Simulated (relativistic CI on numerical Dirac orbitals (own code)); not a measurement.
Computed by Dirac-Coulomb-Breit CI, KLI orbitals optimised for each configuration, QED by a radiative potential, unscaled Slater integrals (own radial code, finite nucleus).

The strongest absorption lines from the ground level of an ion, among the configurations computed and to levels below about 622 eV (vacuum wavelength in Å, gf): 31.670 (0.00087), 38.909 (0.0039), 49.212 (3.2), 60.729 (1.1).

Q: Which ion is it?
A. Es37+
B. Es35+
C. No38+
D. Cm32+

A: B. Es35+ has 64 electrons and the ground level 4f¹⁴5s²5p² ³P0; the strongest line goes to 4f¹⁴5s²5p5d ³D°1. The pattern of lines fixes the number of electrons, and along that sequence the line energies rise steadily with the charge (about as its square where n changes within one kind of shell, about linearly where n is kept but much faster in heavy ions where fine structure, which grows about as Z⁴, sets the gap, and irregularly where shells cross), which fixes Z. Configurations outside the model, such as inner-shell arrays, can give stronger lines. At this charge energies of transitions that change n are usually good to better than 1 %, and those within a shell (Δn = 0) to a few per cent.

LS names give the leading component of a level, which can be under half, so a name can repeat, a term be missing and a line seem to break the LS rules.

Cost: the run behind this took 1.5 s on one thread (processor not recorded).
